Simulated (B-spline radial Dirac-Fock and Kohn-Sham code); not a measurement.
## Energy-loss ionisation edge L2 of Te

System: the free tellurium atom in the configuration [Kr] 4d10 5s2 5p4. Model: the first Born approximation with generalised oscillator strengths from a Dirac-Hartree-Slater potential (longitudinal and transverse terms; continuum final states only, so no white lines or fine structure). Program: a B-spline atomic structure program. The edge is taken at 4612.0 eV (tabulated value).

Generalised oscillator strength df/dE of the whole subshell in 10⁻³ per eV, against momentum transfer:

| q (1/a₀) | 10 eV above | 20 eV above | 50 eV above | 250 eV above |
| --- | --- | --- | --- | --- |
| 0.0400 | 0.496 | 0.467 | 0.481 | 0.439 |
| 0.0527 | 0.496 | 0.467 | 0.481 | 0.439 |
| 0.0695 | 0.496 | 0.467 | 0.481 | 0.439 |
| 0.0916 | 0.496 | 0.467 | 0.481 | 0.439 |
| 0.121 | 0.496 | 0.467 | 0.481 | 0.439 |
| 0.159 | 0.496 | 0.467 | 0.481 | 0.439 |
| 0.210 | 0.496 | 0.467 | 0.481 | 0.439 |
| 0.277 | 0.496 | 0.467 | 0.481 | 0.439 |
| 0.365 | 0.496 | 0.467 | 0.481 | 0.439 |
| 0.481 | 0.496 | 0.467 | 0.481 | 0.439 |
| 0.634 | 0.495 | 0.467 | 0.481 | 0.439 |
| 0.836 | 0.495 | 0.467 | 0.481 | 0.439 |
| 1.10 | 0.494 | 0.466 | 0.480 | 0.439 |
| 1.45 | 0.492 | 0.465 | 0.479 | 0.438 |
| 1.91 | 0.490 | 0.464 | 0.477 | 0.438 |
| 2.52 | 0.485 | 0.461 | 0.474 | 0.436 |
| 3.33 | 0.477 | 0.456 | 0.469 | 0.433 |
| 4.39 | 0.462 | 0.446 | 0.458 | 0.427 |
| 5.78 | 0.437 | 0.427 | 0.438 | 0.413 |
| 7.62 | 0.395 | 0.392 | 0.402 | 0.386 |
| 10.0 | 0.328 | 0.331 | 0.339 | 0.334 |
| 13.2 | 0.237 | 0.241 | 0.247 | 0.251 |
| 17.5 | 0.138 | 0.142 | 0.145 | 0.151 |
| 23.0 | 0.0619 | 0.0633 | 0.0649 | 0.0685 |
| 30.3 | 0.0209 | 0.0212 | 0.0217 | 0.0232 |
| 40.0 | 0.00528 | 0.00536 | 0.00551 | 0.00588 |

As q goes to zero the values tend to the optical oscillator strength. At 250 eV above the edge the largest value on this grid is at q = 0.0400 per a₀; a free electron at rest would take up the loss of 4862 eV at q = 18.9 per a₀, where the Bethe ridge forms once the loss is well above the edge energy.

Values without a named source are computed, but for edge energies of neutral atoms, which are taken from tables.
